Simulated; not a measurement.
System: bis(ethenyl)-methylborane, C₅H₉B, charge 0, multiplicity 1. SMILES: B(C=C)(C=C)C

Atoms: C1, C2, B3, C4, C5, C6, H7, H8, H9, H10, H11, H12, H13, H14, H15. Bonds: C1-C2, C1-H7, C1-H8, C2-B3, C2-H9, B3-C4, B3-C5, C4-H10, C4-H11, C4-H12, C5-C6, C5-H13, C6-H14, C6-H15.

Optimised bond lengths (Å) and angles (degrees) at several levels: HF/def2-TZVP with the program; r2SCAN/def2-TZVP with the program; B3LYP-D3(BJ)/def2-TZVP with the program; PBE0/def2-TZVP with the program; wB97X-V/def2-TZVP with the program.

| coordinate | HF/def2-TZVP | r2SCAN/def2-TZVP | B3LYP-D3(BJ)/def2-TZVP | PBE0/def2-TZVP | wB97X-V/def2-TZVP |
|---|---|---|---|---|---|
| C1-C2 | 1.325 | 1.339 | 1.337 | 1.335 | 1.336 |
| C1-H7 | 1.077 | 1.087 | 1.085 | 1.087 | 1.088 |
| C1-H8 | 1.074 | 1.086 | 1.084 | 1.086 | 1.087 |
| C2-B3 | 1.569 | 1.556 | 1.555 | 1.556 | 1.564 |
| C2-H9 | 1.078 | 1.091 | 1.088 | 1.090 | 1.090 |
| B3-C4 | 1.584 | 1.570 | 1.572 | 1.569 | 1.576 |
| B3-C5 | 1.573 | 1.560 | 1.559 | 1.560 | 1.568 |
| C4-H10 | 1.082 | 1.091 | 1.090 | 1.091 | 1.092 |
| C2-C1-H7 | 122.1 | 122.5 | 122.5 | 122.5 | 122.3 |
| C2-C1-H8 | 122.3 | 121.6 | 121.7 | 121.7 | 121.8 |
| H7-C1-H8 | 115.7 | 115.9 | 115.8 | 115.9 | 115.9 |
| C1-C2-B3 | 124.2 | 124.0 | 124.2 | 123.8 | 123.5 |
| C1-C2-H9 | 116.1 | 115.9 | 116.1 | 116.1 | 116.2 |
